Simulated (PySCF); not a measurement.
A side-by-side comparison of computed properties.

First species: C2H12N2Si3.
SMILES: `N1[SiH2]N(C)[SiH2][C@H]1[SiH3]`

Second species: C₄H₁₂OSi₂.
Atom-mapped SMILES: `[CH3:1][CH2:2][SiH2:3][O:4][C@@H:5]1[CH2:6][SiH2:7]1` (hydrogens: H8, H9, H10 on C1; H11, H12 on C2; H13, H14 on Si3; H15 on C5; H16, H17 on C6; H18, H19 on Si7)

Levels: PBE0/def2-SVPD for HOMO energy, LUMO energy, HOMO–LUMO gap and static isotropic polarisability; TDDFT PBE0/def2-SVPD for lowest singlet excitation; TDA PBE0/def2-SVPD for lowest triplet excitation (Tamm–Dancoff). Geometries: GFN2-xTB. Each species is one conformer at its optimised geometry, gas phase, non-relativistic unless stated; the electronic structure was computed with PySCF and density fitting.

The conformers computed, where there is a choice (atom-mapped SMILES and torsion angles):
- `[CH3:1][CH2:2][SiH2:3][O:4][C@@H:5]1[CH2:6][SiH2:7]1`: C1–C2–Si3–O4 -177°, C2–Si3–O4–C5 -177°, Si3–O4–C5–C6 -164°

The conformers of `CN1[SiH2]N[C@H]([SiH3])[SiH2]1` aren't listed.

Values for the first species:

```
HOMO energy                              : -6.45 eV
LUMO energy                              : 0.06 eV
HOMO–LUMO gap                            : 6.51 eV
Lowest singlet excitation                : 5.27 eV
Lowest triplet excitation (Tamm–Dancoff) : 5.04 eV
Static isotropic polarisability          : 114.3 au
```

(1) Estimate the same properties for the second species, and the change in each.

Answers

(1) 
```
                                property     first    second  second less first
                             HOMO energy  -6.45 eV  -6.41 eV           +0.04 eV
                             LUMO energy   0.06 eV   0.13 eV           +0.07 eV
                           HOMO–LUMO gap   6.51 eV   6.54 eV           +0.03 eV
               lowest singlet excitation   5.27 eV   5.55 eV           +0.28 eV
lowest triplet excitation (Tamm–Dancoff)   5.04 eV   4.43 eV           -0.61 eV
         static isotropic polarisability  114.3 au  106.7 au            -7.6 au
```

On the first: The 8 singlets span 5.27 to 6.42 eV, and their oscillator strengths add up to 0.09. S1 lies 1.24 eV below the HOMO–LUMO gap; its leading configuration is HOMO→LUMO, weight 0.93. GFN2-xTB frequencies show an imaginary mode (63i cm⁻¹), so this geometry is no minimum at that level.

On the second: The vertical singlet–triplet gap S1 − T1 is 1.12 eV (TDDFT singlet less Tamm–Dancoff triplet; S1: HOMO→LUMO, weight 0.66; T1: HOMO→LUMO, weight 0.90). The principal polarisabilities are 92.7, 98.4 and 128.9 au; their mean is the isotropic value.

Run times: of two timed runs behind this (TDDFT PBE0/def2-SVPD; inputs of 19 atoms), the shorter took 56 s of wall time and the longer 2 min, on one thread of Arm Neoverse V2 or Intel Xeon at 2.5 GHz. The hosts were shared with other jobs.
